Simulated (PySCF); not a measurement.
**Checking a proposed structure**

A compound C₅H₆F₃P gives the data below (simulated from a calculation) and was assigned the structure `FC(F)(F)P1CC=CC1`.

13C{1H} NMR (computed): δ 156.4 (C), 134.7 (C), 127.2 (C), 26.0 (CH3), 16.5 (CH3).

1H NMR (400 MHz, computed): δ 2.74 (m, 3H), 0.89 (m, 3H).

PySCF 2.14.0 with density-fitted response routines calculation with PBE0/pcSseg-1 with gauge-including orbitals and GFN2-xTB structure; equivalent nuclei averaged, non-relativistic, one conformer, no solvent.

Scale: 1H (σ = 31.72 ppm), 13C (σ = 186.93 ppm) vs TMS (reference shieldings calculated alike).

Question: Compare with the shifts computed for the proposed structure, pairing carbons in order of shift.

Answer: Structure with atom numbers: `[F:1][C:2]([F:3])([F:4])[P:5]1[CH2:6][CH:7]=[CH:8][CH2:9]1`. Each H is labelled by its parent atom.

```csv
atom,computed for proposal,given list,difference
C2,143.5,156.4,-12.9
C7,137.6,134.7,+2.9
C8,137.6,127.2,+10.4
C6,35.7,26.0,+9.7
C9,35.7,16.5,+19.2
```

The rms difference is 12.2 ppm and the largest +19.2 ppm at C9 (allylic sp3 CH2 bonded to P). The proposal also would give 3 carbon signals, not 5. The carbon types in order of shift don't match either: C, CH, CH, CH2, CH2 for the proposal against C, C, C, CH3, CH3 in the data. The proposal doesn't fit.

Question: Which isomer fits?

Answer: `C1(C(F)(F)F)=C(C)P1C`.

δC 156.4, 127.2: fully substituted alkene carbon; as expected for a trigonal carbon in a double bond. δC 134.7: CF3 carbon; 3 electronegative neighbours deshield it. δC 16.5: allylic methyl carbon; saturated and bonded to C and H only. δH 2.74: hydrogen on an allylic methyl carbon; allylic position.

Other isomers checked: CC#CP(C)C(F)(F)F (rms 25.6 ppm); FC(F)=C(F)P1CCC1 (rms 43.8 ppm).

This is the structure that produced the data.

Splittings by 19F and 31P in the carbon and heteronuclear signals aren't shown, as no couplings were computed. Shifts are as computed. Against solution values, carbons near 30 ppm lie about +3 ppm off and those near 130 ppm about +5 ppm. Of 1211 compounds with measured shifts, 218 miss one by over three times the rms of a fit or turn the order of signals round; such compounds aren't used in these exercises. No couplings were computed; multiplicities are counted from neighbouring protons, with m where these are inequivalent, close in shift, in a saturated or five-membered ring or joined by F or P, and br s for small geminal =CH2 splittings.

Run times: 4 timed runs behind this (PBE0/pcSseg-1 NMR shielding; inputs of 15 atoms) took 30 s to 1.9 min of wall time each, on one thread of Arm Neoverse V1 (where recorded). Some hosts were shared, so the times are rough.
